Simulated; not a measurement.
Reactions of C2H5FSSi, SMILES `FC(S)=C[SiH3]`.

Computed with an electronic-structure code on PBE0-D4/def2-TZVP structures; ΔE is electronic, products minus reactants. CCSD(T)/CBS adds triple-zeta CCSD(T) − MP2 to the extrapolated MP2 energy (def2 sets, frozen cores). This one scheme is used for every species, atoms too. Double bonds are as drawn, so ΔE can hold a change between cis and trans. DFT in def2-TZVPP. B3LYP here is the variant with VWN-RPA as its local correlation; programs differ in this. Open shells (•) are unrestricted, without spin–orbit coupling. Spin–orbit coupling would lower the free atoms: a little for C, F, S, Si. Each species was taken in one conformer, which may not be the lowest.

```csv
reaction,CCSD(T)/CBS(def2) (kJ/mol)
`F/C(S)=C\[SiH3]` + NH₃ → `N/C=C(/F)S` + SiH₄,61
`F/C(S)=C\[SiH3]` → 2 C• + F• + 5 H• + S• + Si•,3529
`F/C(S)=C\[SiH3]` + `C=C=CCCl` → `C=C=C([SiH3])CCl` + `C=C(F)S`,?
`F/C(S)=C\[SiH3]` + `[OH][Al]([OH])[OH]` → `[OH][Al]([OH])[O][SiH3]` + `C=C(F)S`,-96
`F/C(S)=C\[SiH3]` + `[SiH3]S[SiH2]S` → `[SiH3]S[SiH2]S[SiH3]` + `C=C(F)S`,-60
```

(1) Fill in the missing values. (An estimate is asked.)

Largest T1 diagnostic: 0.013, for `N/C=C(/F)S`.

Answers

(1) The calculation gave: `F/C(S)=C\[SiH3]` + `C=C=CCCl` → `C=C=C([SiH3])CCl` + `C=C(F)S`: +1.4 kJ/mol.

Wall-clock times of runs on species here: PBE0-D4/def2-TZVP vibrational analysis (6 runs), 7.5 s to 3.3 min each. They ran on 2 to 4 threads of various AMD EPYC, Arm Neoverse and Intel Xeon processors (where recorded). Some shared hosts; development build.
